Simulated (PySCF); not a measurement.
**State search for AtF**

Unrestricted PBE0; basis At cc-pVDZ-PP with ECP60, F cc-pVDZ; scalar-relativistic core potentials; PySCF 2.14. Outer shells of the fragments: At 5d10 6s2 6p5; F 2s2 2p5.

Followed along the bond (rough minima from three points):

| 2Ms+1 | unpaired | ⟨S²⟩ at the start | R at minimum (Å) | Te (eV) |
| --- | --- | --- | --- | --- |
| 1 | none | 0.00 | 2.05 | 0.00 |
| 3 | σ ↑, π ↑ | 2.00 | none in the scan | ≤ 1.39 |

Solutions found at the starting distance of 2.040 Å, counted from the lowest of them; the search is not exhaustive and high or unbound solutions are not listed, so other states can lie among these:

| 2Ms+1 | unpaired | term | E (eV) | ⟨S²⟩ | ⟨Lz²⟩ | μ (D) |
| --- | --- | --- | --- | --- | --- | --- |
| 1 | none | ¹Σ⁺ | 0.00 | 0.00 | 0.00 | -2.80 |
| 3 | σ ↑, π ↑ | ³Π | 1.72 | 2.00 | 1.00 | -2.46 |
| 1 | σ ↑, π ↓ | mixed | 2.02 | 1.00 | 1.00 | -2.42 |
| 3 | π ↑↑ | ³Σ⁻ | 4.58 | 2.00 | 0.00 | -1.88 |
| 3 | σ ↑↑ | ³Σ⁺ | 5.65 | 2.00 | 0.00 | 1.00 |
| 3 | π ↑↑ | mixed | 7.04 | 2.00 | 2.01 | 1.98 |

A term symbol is given only where ⟨S²⟩ and ⟨Lz²⟩ are close to those of a pure state; real π, δ and φ orbitals otherwise mix terms. A positive dipole means At(−)F(+).

These are scalar-relativistic numbers at best; spin–orbit coupling would shift them, the dissociation energy most. Counting both spins, an empty level lies below a filled one in some of these solutions, because spin and occupation are held.

Timing: the PySCF run behind this (2 atoms in its input) needed 3.5 s of wall time on one thread (processor not recorded).
